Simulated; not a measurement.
A single point on `[CH3][Al-]([Cl])([Cl])[AsH3+]`.

```yaml
crystal:
  periodic: [false, false, false]
  atoms:
    - {symbol: C, position_ang: [-1.280039, -0.814385, 1.142791]}
    - {symbol: Al, position_ang: [-0.057643, -1.044904, -0.346436]}
    - {symbol: Cl, position_ang: [1.756586, -2.105548, -0.037715]}
    - {symbol: Cl, position_ang: [-0.843072, -1.183277, -2.315132]}
    - {symbol: As, position_ang: [1.036388, 1.361502, -0.621765]}
    - {symbol: H, position_ang: [-0.755387, -0.518747, 2.055525]}
    - {symbol: H, position_ang: [-2.045889, -0.064548, 0.926134]}
    - {symbol: H, position_ang: [-1.796825, -1.755417, 1.354964]}
    - {symbol: H, position_ang: [0.655403, 2.500053, 0.290759]}
    - {symbol: H, position_ang: [2.530963, 1.487327, -0.496074]}
    - {symbol: H, position_ang: [0.864914, 2.081143, -1.932551]}
basis:
  gaussian: {orbitals: def2-TZVPP}
hamiltonian: {xc: pbe}
correlation: {method: rpa}
```

```sh
$ dft run in.yaml --threads 4 --pin off --events-out ev --progress --plain --max-ram 11315MiB
```

It prints (some lines left out):

```
Functional definition: PBE
1699 factors; integrals over basis functions are off by at most 1.0e-3 eV
mean field evaluation 1: about -93588.3539 eV, gradient 7.0e1 eV
mean field evaluation 2: about -93588.3491 eV, gradient 7.0e1 eV
mean field evaluation 4: about -93598.2421 eV, gradient 1.7e1 eV
mean field evaluation 8: about -93599.2181 eV, gradient 1.1e0 eV
mean field evaluation 16: about -93599.2203 eV, gradient 1.5e-4 eV
mean field -93599.22028949 eV, -3439.7079018085 hartree, gradient 2.3e-6 eV, S^2 0.000000; 0 other end points of the search recorded, 0 dependent functions left out
25 core orbitals not correlated: weight in the atoms' cores, before any rotation towards them, 1.000 or more for the frozen orbitals, at most 0.000 for the correlated occupied ones
reference -93515.19595305 eV, -3436.6200643981 hartree; 21, 21 occupied and 243, 243 virtual orbitals, 1699 factors
Total energy: -93556.92537362 eV, -3438.1535923188 hartree
```

It took 7.5 s on 4 threads of an Arm Neoverse V2 on a shared host, with 0.74 GiB of host memory at the peak.
